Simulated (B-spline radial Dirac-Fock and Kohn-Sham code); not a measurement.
# What relativity does to the binding energies of U¹⁹⁺

System: U¹⁹⁺, configuration 1s2 2s2 2p6 3s2 3p6 3d10 4s2 4p6 4d10 4f14 5s2 5p6 5d5.

Both columns are ΔSCF binding energies of the configuration average from a B-spline atomic structure program: non-relativistic Hartree-Fock with a point nucleus, and Dirac-Fock with a finite nucleus and the Coulomb interaction alone, averaged over the two j levels with weights 2j+1.

| shell | Hartree-Fock (eV) | Dirac-Fock (eV) | shift (eV) | shift (%) |
| --- | --- | --- | --- | --- |
| 1s | 101459.0 | 116748.1 | +15289.15 | +15.07 |
| 2s | 18063.8 | 22284.0 | +4220.19 | +23.36 |
| 2p | 17463.6 | 18918.2 | +1454.67 | +8.33 |
| 3s | 4903.1 | 5991.2 | +1088.02 | +22.19 |
| 3p | 4610.7 | 5029.6 | +418.91 | +9.09 |
| 3d | 4070.2 | 4043.5 | -26.74 | -0.66 |
| 4s | 1558.8 | 1857.2 | +298.36 | +19.14 |
| 4p | 1422.6 | 1533.4 | +110.83 | +7.79 |
| 4d | 1170.1 | 1161.4 | -8.77 | -0.75 |
| 4f | 820.7 | 786.0 | -34.74 | -4.23 |
| 5s | 624.0 | 704.8 | +80.79 | +12.95 |
| 5p | 564.6 | 592.9 | +28.30 | +5.01 |
| 5d | 465.5 | 462.6 | -2.96 | -0.64 |

Relativity binds 1s, 2s, 2p, 3s, 3p, 4s, 4p, 5s, 5p more strongly, among those listed most of all 2s in relative terms, and 3d, 4d, 4f, 5d more weakly, because the contracted s and p shells screen the nucleus better.

Values without a named source are computed, but for edge energies of neutral atoms, which are taken from tables.
